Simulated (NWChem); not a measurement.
```json
[
 {"": "A", "SMILES": "C(=CF)=C(Cl)Cl", "formula": "C3HCl2F", "geometry optimised at": "PBE0/def2-SVP"},
 {"": "B", "SMILES": "[O]=[Mo](=[NH])([NH2])[F]", "formula": "MoN2H3OF", "geometry optimised at": "PBE0/def2-SVP"},
 {"": "C", "SMILES": "O1CCOCC1", "formula": "C4H8O2", "geometry optimised at": "PBE-D3(BJ)/def2-SVP"},
 {"": "D", "SMILES": "FC[SiH](F)F", "formula": "CH3F3Si", "geometry optimised at": "B3LYP/6-31G* (spherical d)"}
]
```

Q: Rank by dipole moment, lowest first, as NWChem gives it at RPBE/def2-SVP; def2 core potentials past Kr. Flexible species stand in one conformer each, which need not be the lowest.

A: C (0.00 D), A (1.10 D), D (2.49 D), B (3.02 D)
